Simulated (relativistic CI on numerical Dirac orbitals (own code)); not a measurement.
## Sensitivity of the levels of Am LXV to α

Method of calculation: Dirac-Coulomb-Breit CI, KLI orbitals optimised for each configuration, derivatives by finite differences, unscaled Slater integrals, QED left out (own radial code, finite nucleus).

Configuration list (outside the closed core [Ar] 3d10): 4s2.4p, 4s2.4d, 4s.4p2, 4p3, 4s2.4f, 4s.4p.4d, 4s.4p.4f, 4p.4d2. Levels of other configurations are missing.

With x = (α/α₀)² − 1 an excitation energy changes as ω = ω₀ + qx; K = 2q/ω₀ is the relative enhancement. Terms are leading LS components, so labels can repeat.

Lowest level 4s2.4p 2P°_1/2.

| Level | ω₀ (cm⁻¹) | q (cm⁻¹) | K |
| --- | --- | --- | --- |
| 4s.4p2 4P_1/2 | 1303407 | 380600 | 0.584 |
| 4s2.4p 2P°_3/2 | 3036772 | 4.333e+06 | 2.85 |
| 4s.4p2 4P_3/2 | 4163705 | 4.687e+06 | 2.25 |
| 4s.4p2 2D_5/2 | 4272734 | 4.696e+06 | 2.2 |
| 4s.4p2 2D_3/2 | 4419896 | 4.679e+06 | 2.12 |
| 4s.4p2 2P_1/2 | 4444875 | 4.683e+06 | 2.11 |
| 4s2.4d 2D_3/2 | 5002965 | 4.485e+06 | 1.79 |
| 4s2.4d 2D_5/2 | 5592122 | 5.125e+06 | 1.83 |
| 4p3 2P°_3/2 | 5688808 | 5.07e+06 | 1.78 |
| 4s.4p.4d 4F°_3/2 | 6005796 | 4.822e+06 | 1.61 |
| 4s.4p.4d 4F°_5/2 | 6107562 | 4.844e+06 | 1.59 |
| 4s.4p.4d 4D°_1/2 | 6268566 | 4.854e+06 | 1.55 |
| 4s.4p.4d 4D°_3/2 | 6297566 | 4.874e+06 | 1.55 |
| 4s.4p.4d 4P°_5/2 | 6715208 | 5.469e+06 | 1.63 |
| 4s.4p.4d 4F°_7/2 | 6795506 | 5.493e+06 | 1.62 |
| 4s.4p.4d 2F°_5/2 | 6869610 | 5.496e+06 | 1.6 |
| 4s.4p.4d 2P°_3/2 | 6890724 | 5.501e+06 | 1.6 |
| 4s.4p2 4P_5/2 | 7265451 | 9.003e+06 | 2.48 |
| 4s.4p2 2S_1/2 | 7477401 | 9.016e+06 | 2.41 |
| 4s.4p2 2P_3/2 | 7519288 | 9e+06 | 2.39 |
| 4s2.4f 2F°_5/2 | 7566494 | 5.14e+06 | 1.36 |
| 4s2.4f 2F°_7/2 | 7761309 | 5.311e+06 | 1.37 |
| 4p3 4S°_3/2 | 8680218 | 9.379e+06 | 2.16 |

At this charge energies of transitions that change n are usually good to better than 1 %, and those within a shell (Δn = 0) to a few per cent.
